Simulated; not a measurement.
The numbers below are computed, except where a source is named.
Q: These are the eigenvalues of the occupied orbitals of an atom or ion with whole-number occupations (hartree). Level of theory: Dirac Kohn-Sham, BLYP, spin-unpolarised, spherical densities, finite nucleus; Fermi nuclear charge, rms radius of each element as measured or else 0.836 A^(1/3) + 0.57 fm (a radial shooting solver on a logarithmic mesh with Libxc functionals).

orbital  eigenvalue
1s1/2     -4555.511
2s1/2     -919.8372
2p1/2     -891.3310
2p3/2     -734.6999
3s1/2     -289.7708
3p1/2     -276.7392
3p3/2     -239.9528
3d3/2     -219.3287
3d5/2     -211.9386
4s1/2     -123.7507
4p1/2     -117.8503
4p3/2     -106.5898
4d3/2     -97.33426
4d5/2     -95.11615
4f5/2     -83.84522

Which element is it, and in what charge state? The configuration may be excited. Open shells, if any, fill j = l - 1/2 first.

A: Z = 94, plutonium, charge +46: Pu46+ in [Kr] 4d10 4f2. The list shows which subshells hold electrons but not how many an open one holds; the 1s level, -4555.5 hartree, gives Z - s = 95.5 by -(Z - s)^2/2, which with screening and relativity narrows Z to a few neighbours, and the depths of the outer levels then fix element, charge and occupations together.

Time and hardware: the run behind this needed 0.12 s of wall time on one thread (processor not recorded).
